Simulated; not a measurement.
**Energy profile**

The step: CH₅BO₂ ([CH3][B]([OH])[OH]) + H₂S → BH₃SO₂ ([OH][B]([OH])[SH]) + CH₄; bonds formed: B1–S6, C2–H5; bonds broken: B1–C2, H5–S6 (atoms numbered as in the saddle structure below).

```
12
angstrom
B -0.3666 -0.1690 -0.2658
C 0.2705 0.0536 1.3642
O -0.0127 -1.4590 -0.6340
O -1.6562 0.3562 -0.2913
H 0.6708 0.6872 0.2107
S 0.8510 1.2569 -1.3833
H 1.2027 -0.4612 1.5873
H 0.2094 1.0216 1.8628
H -0.5631 -0.5511 1.7312
H -0.5126 -1.7651 -1.3937
H -1.9223 0.6596 -1.1603
H 1.8289 0.3704 -1.6276
```

Electronic energies by CCSD(T) at an estimated basis limit (MP2 extrapolated from triple and quadruple zeta, plus CCSD(T) − MP2 in triple zeta), on PBE0-D4/def2-TZVP structures; CH$_{7}$BO$_{2}$S, closed shell; no counterpoise correction. Program: an electronic-structure code. Basis: def2-TZVPP and def2-QZVPP. Cores are frozen in the correlated methods. Extrapolation: Hartree–Fock as exp(−7.88 √X), correlation as X^−2.97.

(1) Give the profile in kcal/mol, counted from the separated reactants. (To be estimated.)

No T1 diagnostic of these runs exceeds 0.013.

## Answers

(1) The calculation gives:
| point | kcal/mol |
| --- | --- |
| separated: CH$_{5}$BO$_{2}$ (linked as [CH3][B]([OH])[OH]; B1, C2, O3, O4, H7, H8, H9, H10, H11; singlet) + H$_{2}$S (H5, S6, H12; singlet) | 0.00 |
| start structure | -4.39 |
| saddle | 43.65 |
| end structure | -17.28 |
| separated: BH$_{3}$SO$_{2}$ (linked as [OH][B]([OH])[SH]; B1, O3, O4, S6, H10, H11, H12; singlet) + CH$_{4}$ (C2, H5, H7, H8, H9; singlet) | -16.03 |

For scale, one of the runs: CCSD(T)/def2-TZVPP, 264 basis functions, launched by `dft run in.yaml --threads 8 --pin off --events-out ev --progress --plain --max-ram 19148MiB`. The run took 2.2 min on 8 CPU threads of an Arm Neoverse V1 (shared host), with 6.8 GiB of host memory at its peak.
